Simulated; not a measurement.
Values are calculated unless marked as measured or tabulated.
All-electron atom: Rb IV in [Ar] 3d10 4s2 4p4. Code: a radial shooting solver on a logarithmic mesh with Libxc functionals. Model: Dirac Kohn-Sham, Wu-Cohen GGA, spin-unpolarised, spherical densities, finite nucleus; open shells are shared between the two j in proportion to 2j + 1; Fermi nuclear charge, rms radius 4.2036 fm.

Unscreened Slater integrals over Kohn-Sham orbitals (hartree). Large and small components are both included. Empty in this configuration: 4d3/2.

\begin{tabular}{lr}
integral & value \\ \hline
F0(4p3/2,4p3/2) & 0.57027 \\
F2(4p3/2,4p3/2) & 0.30208 \\
F0(4p3/2,4p1/2) & 0.57516 \\
G2(4p3/2,4p1/2) & 0.30429 \\
F0(4p3/2,4s1/2) & 0.60449 \\
G1(4p3/2,4s1/2) & 0.40744 \\
F0(4p3/2,3d5/2) & 0.73732 \\
F2(4p3/2,3d5/2) & 0.16390 \\
G1(4p3/2,3d5/2) & 0.054531 \\
G3(4p3/2,3d5/2) & 0.051364 \\
F0(4p3/2,4d3/2) & 0.47166 \\
F2(4p3/2,4d3/2) & 0.22886 \\
G1(4p3/2,4d3/2) & 0.27830 \\
G3(4p3/2,4d3/2) & 0.17004 \\
F0(4p1/2,4p1/2) & 0.58022 \\
F0(4p1/2,4s1/2) & 0.61057 \\
G1(4p1/2,4s1/2) & 0.41488 \\
F0(4p1/2,3d5/2) & 0.74896 \\
G3(4p1/2,3d5/2) & 0.053400 \\
F0(4p1/2,4d3/2) & 0.47418 \\
G1(4p1/2,4d3/2) & 0.27476 \\
F0(4s1/2,4s1/2) & 0.64711 \\
F0(4s1/2,3d5/2) & 0.82224 \\
G2(4s1/2,3d5/2) & 0.071202 \\
F0(4s1/2,4d3/2) & 0.48916 \\
G2(4s1/2,4d3/2) & 0.18895 \\
F0(3d5/2,3d5/2) & 1.7410 \\
F2(3d5/2,3d5/2) & 0.84181 \\
F4(3d5/2,3d5/2) & 0.53134 \\
F0(3d5/2,4d3/2) & 0.55432 \\
F2(3d5/2,4d3/2) & 0.089434 \\
G2(3d5/2,4d3/2) & 0.032481 \\
G4(3d5/2,4d3/2) & 0.023995 \\
F0(4d3/2,4d3/2) & 0.41322 \\
F2(4d3/2,4d3/2) & 0.21264 \\
\end{tabular}

Cost: the run behind this took 0.08 s (wall time) on one thread (processor not recorded).
